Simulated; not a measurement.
Reactions of `[NH2][Al]([OH])[F]`.

Computed with an electronic-structure code on PBE0-D4/def2-TZVP structures; ΔE is electronic, products minus reactants. CCSD(T)/CBS adds triple-zeta CCSD(T) − MP2 to the extrapolated MP2 energy (def2 sets, frozen cores). This one scheme is used for every species, atoms too. Functionals use def2-TZVPP. B3LYP here is the variant with VWN-RPA as its local correlation; programs differ in this. No spin–orbit coupling; open shells (•) take unrestricted orbitals. Spin–orbit coupling would lower the free atoms: a little for Al, F, O. Elements past krypton have def2 core potentials. For Br, Se, Te outer-core shells are correlated without core-valence functions, so the limit isn't a true one: a few kJ/mol of doubt a bond, and 10 to 20 or more in all where bonds break to atoms. Scalar relativity is left out up to krypton. One conformer a species, not always the lowest.

```json
{"reaction": "`[NH2][Al]([OH])[F]` + H₂Te → `[NH2][Al]([F])[TeH]` + H₂O", "PBE0-D4 (kcal/mol)": "1.9", "B3LYP-D4 (kcal/mol)": "5.4", "CCSD/CBS(def2) (kcal/mol)": "3.6", "B2PLYP (kcal/mol)": "5.8"}
{"reaction": "`[NH2][Al]([OH])[F]` + `BC` → `C[BH][Al]([OH])[F]` + NH₃", "PBE0-D4 (kcal/mol)": "23.7", "B3LYP-D4 (kcal/mol)": "26.1", "CCSD/CBS(def2) (kcal/mol)": "27.0", "B2PLYP (kcal/mol)": "27.3"}
{"reaction": "`[NH2][Al]([OH])[F]` + `CC[SiH](O)P` → `[NH2][Al]([F])[PH2]` + `CC[SiH](O)O`", "PBE0-D4 (kcal/mol)": "-3.6", "B3LYP-D4 (kcal/mol)": "-3.0", "CCSD/CBS(def2) (kcal/mol)": "-3.5", "B2PLYP (kcal/mol)": "-3.9"}
{"reaction": "`[NH2][Al]([OH])[F]` + NH₃ → `[NH2][Al]([NH2])[OH]` + H–F", "PBE0-D4 (kcal/mol)": "23.4", "B3LYP-D4 (kcal/mol)": "24.6", "CCSD/CBS(def2) (kcal/mol)": "24.0", "B2PLYP (kcal/mol)": "25.3"}
{"reaction": "`[NH2][Al]([OH])[F]` + CH₃NH₂ → `C[NH][Al]([NH2])[OH]` + H–F", "PBE0-D4 (kcal/mol)": "23.9", "B3LYP-D4 (kcal/mol)": "25.0", "CCSD/CBS(def2) (kcal/mol)": "24.8", "B2PLYP (kcal/mol)": "26.2"}
{"reaction": "`[NH2][Al]([OH])[F]` + `S=C[SiH2][SeH]` → `[OH][Al]([F])[SeH]` + `N[SiH2]C=S`", "PBE0-D4 (kcal/mol)": "-4.6", "B3LYP-D4 (kcal/mol)": "-4.0", "CCSD/CBS(def2) (kcal/mol)": "-4.2", "B2PLYP (kcal/mol)": "-4.0"}
{"reaction": "`[NH2][Al]([OH])[F]` + H₂S → `[NH2][Al]([F])[SH]` + H₂O", "PBE0-D4 (kcal/mol)": "2.7", "B3LYP-D4 (kcal/mol)": "5.4", "CCSD/CBS(def2) (kcal/mol)": "4.8", "B2PLYP (kcal/mol)": "5.9"}
{"reaction": "`[NH2][Al]([OH])[F]` + `C=C(N)CBr` → `[OH][Al]([F])[Br]` + `C=C(N)CN`", "PBE0-D4 (kcal/mol)": "-13.3", "B3LYP-D4 (kcal/mol)": "-10.9", "CCSD/CBS(def2) (kcal/mol)": "-12.0", "B2PLYP (kcal/mol)": "-11.3"}
{"reaction": "`[NH2][Al]([OH])[F]` → Al• + F• + 3 H• + N• + O•", "PBE0-D4 (kcal/mol)": "630.3", "B3LYP-D4 (kcal/mol)": "638.7", "CCSD/CBS(def2) (kcal/mol)": "636.2", "B2PLYP (kcal/mol)": "635.8"}
{"reaction": "`[NH2][Al]([OH])[F]` + CH₃NH₂ → `C[NH][Al]([OH])[F]` + NH₃", "PBE0-D4 (kcal/mol)": "-0.7", "B3LYP-D4 (kcal/mol)": "-0.9", "CCSD/CBS(def2) (kcal/mol)": "-0.4", "B2PLYP (kcal/mol)": "-0.4"}
```

**Question.** Give the CCSD(T)/CBS values in the same order. (Estimate.)

**Answer.** The calculation gave: 3.0, 26.3, -3.3, 23.7, 24.3, -4.1, 4.3, -11.5, 646.2, -0.6 kcal/mol.

Largest T1 diagnostic: 0.018, for Al•.

Wall-clock times of runs on species here (2 to 14 atoms): PBE0-D4/def2-TZVPP single point (23 runs), 0.15 to 5.5 s each on 2 to 4 threads; B3LYP-D4/def2-TZVPP single point (23 runs), 0.25 to 7.5 s each on 2 to 4 threads; PBE0-D4/def2-TZVP relaxation (23 runs), 0.6 s to 2.6 min each on 2 to 4 threads; CCSD(T)/def2-TZVPP single point (23 runs), 0.25 s to 13 min each on 2 to 4 threads, plus one NVIDIA H100 GPU for 2 of the runs; PBE0-D4/def2-TZVP vibrational analysis (18 runs), 0.8 s to 3.3 min each on 2 to 4 threads. They ran on various AMD EPYC, Arm Neoverse and Intel Xeon processors (where recorded). Some hosts and some GPUs were shared, and the program was a development build.
